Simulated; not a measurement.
Reactions of `BN([SiH3])C=C`.

Calculated with an electronic-structure code (gas phase, PBE0-D4/def2-TZVP geometries, no zero-point term in ΔE). CCSD(T)/CBS is the MP2 limit (def2-TZVPP, def2-QZVPP) plus CCSD(T) − MP2 in def2-TZVPP, frozen cores. This one scheme is used for every species. For Ge, Mg outer-core shells are correlated without core-valence functions, which leaves a few kJ/mol of doubt a bond. Scalar relativity is left out up to krypton. One conformer a species, not always the lowest.

Task: Order these by ΔE at CCSD(T)/CBS, lowest first. (Best estimate.)
A. `BN([SiH3])C=C` + `COBCl` → `BB(Cl)OC` + `C=CN[SiH3]`
B. `BN([SiH3])C=C` + `[OH][Mg][O][SiH3]` → `[SiH3][O][Mg][O][SiH3]` + `BNC=C`
C. `BN([SiH3])C=C` + `N=CCl` → `[SiH3]/N=C/Cl` + `BNC=C`
D. `BN([SiH3])C=C` + `[OH][GeH2][SiH3]` → `[SiH3][O][GeH2][SiH3]` + `BNC=C`
E. `BN([SiH3])C=C` + `OCCO` → `C=COCCO` + `BN[SiH3]`
F. `BN([SiH3])C=C` + `C=N` → `BN=C` + `C=CN[SiH3]`
G. `BN([SiH3])C=C` + `[OH][GeH]` → `[SiH3][O][GeH]` + `BNC=C`

Result: B (-0.95 eV), D (-0.73 eV), G (-0.61 eV), C (-0.13 eV), E (0.00 eV), F (+0.21 eV), A (+1.66 eV).

Largest T1 diagnostic: 0.016, for `BN=C`.

Wall-clock times of runs on species here: PBE0-D4/def2-TZVP vibrational analysis (14 runs), 11 s to 2 min each. They ran on 2 to 4 threads of various AMD EPYC and Arm Neoverse processors (where recorded), plus one NVIDIA H100 GPU for 2 of the runs. Some shared hosts and GPUs; development build.
